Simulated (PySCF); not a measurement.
# Fine-structure interval of Pa⁵⁶⁺ by level of theory

Pa⁵⁶⁺ [Ar] 3d10 4s2 4p5 [4p1/2^2 4p3/2^3, M_J = 3/2] → Pa⁵⁶⁺ [Ar] 3d10 4s2 4p5 [4p1/2^1 4p3/2^4, M_J = 1/2], as a difference of total energies. Computed with PySCF 2.14 in an uncontracted even-tempered set (16 s from 9.2 bohr⁻², ratio 2.8; 14 p from 12 bohr⁻², ratio 2.8; 8 d from 21 bohr⁻², ratio 2.8; 4 f from 53 bohr⁻², ratio 3), with the two-component X2C-1e Hamiltonian. Correlated levels: [Ne] frozen; the 78 highest virtual spinors dropped. "Screened" scales the spin-orbit matrix elements by Boettger's factors to mimic the two-electron term; Breit and QED terms are absent.

| method | fine-structure interval (cm⁻¹) |
| --- | --- |
| GHF (screened spin-orbit) | 2301400 |
| GMP2 (screened spin-orbit) | 2299800 |
| GHF (bare spin-orbit) | 2363300 |
